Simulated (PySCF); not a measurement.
**What settings do to a single point of [BiBr2]+**

The sound run of [BiBr2]+ (singlet) uses PySCF 2.14.0, RKS PBE, Bi def2-SVP with ECP60, Br def2-SVP; non-relativistic Hamiltonian with scalar-relativistic core potentials where named; density fitting; no spin-orbit coupling, grid (50, 194), threshold 1e-8 Eh and 55 cycles, at the relaxed geometry:

```xyz
3

Bi    0.0009    0.9683    0.0000
Br   -0.0006   -0.6397    1.9821
Br   -0.0006   -0.6397   -1.9821
```

There Bi1 has a Mulliken charge of 0.99 e and the dipole about the centre of mass is 2.54 D. Each run below changes one thing and starts from free metal ions and neutral atoms unless it says otherwise; with 55 cycles, smearing, a level shift and second-order steps follow where DIIS fails, and their cycles count. Energy shifts count from the sound run.

```tsv
change	outcome	cycles	energy shift (eV)	largest force component (eV/Å)	charge on Bi1 (e)	dipole about the centre of mass (D)
threshold 1e-06	converged	8	0.0000	0.00	0.99	2.54
start from the bare core Hamiltonian, limit 97 cycles	converged	16	0.0000	0.00	0.99	2.54
all coordinates × 0.94	converged	8	0.39	3.51	0.96	1.97
```

(1) How does the run with this change end: grid (40, 110)?

Forces carry noise of the integration grid, about 0.01 to 0.03 eV/Å.

Results:

(1) outcome converged, cycles 9, energy shift (eV) 0.0129, largest force component (eV/Å) 0.19, charge on Bi1 (e) 0.99, dipole about the centre of mass (D) 2.54.

Run times: 7 timed runs behind this (inputs of 3 atoms) needed 2.7 to 23 s of wall time each (median 4.3 s), on 2 threads of Arm Neoverse V1. The hosts were shared with other jobs.
